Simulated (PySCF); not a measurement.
[Ti(CH3)Cl3], CH3Cl3Ti (singlet state).
Bonds: C1–Ti2, Ti2–Cl3, Ti2–Cl4, Ti2–Cl5. Hydrogens: H6, H7, H8 on C1.

Level of theory: PBE0-D3(BJ)/def2-SVP geometry optimisation, gas phase (PySCF).

(1) How far are the bound atoms from Ti2?

(2) List the angles at Ti2.

(3) What is the shape at Ti2?

(4) What are the other bond lengths?

## Answers

(1) 4 atoms: C1 2.012 Å, Cl3 2.164 Å, Cl5 2.168 Å, Cl4 2.169 Å. The nearest atom not counted as bound is H6, at 2.57 Å (others tie with it).

(2) 
```tsv
angle	degrees	distance of the outer atoms (Å)
Cl4–Ti2–Cl5	114.2	3.64
Cl3–Ti2–Cl4	113.6	3.63
Cl3–Ti2–Cl5	112.9	3.61
C1–Ti2–Cl4	105.7	3.33
C1–Ti2–Cl5	105.2	3.32
C1–Ti2–Cl3	104.0	3.29
```

(3) Distorted tetrahedral: angles from 104.0° to 114.2°; τ4 = (360° − α − β)/141° = 0.94 with α and β the two widest (0 for a square, 1 for a tetrahedron). Differences among atoms that C3v makes equivalent are scatter left by the optimiser.

(4) C1–H6, C1–H7, C1–H8 1.102 Å.

Point group: C3v (tolerance 0.08 Å). Charge 0, singlet. PBE0-D3(BJ)/def2-SVP frequencies: not computed here.

Time and hardware: the PBE0-D3(BJ)/def2-SVP geometry optimisation behind this (8 atoms in its input) took 1.8 min on one thread of Arm Neoverse N1, with a peak memory of 0.48 GiB. The host was shared with other jobs.
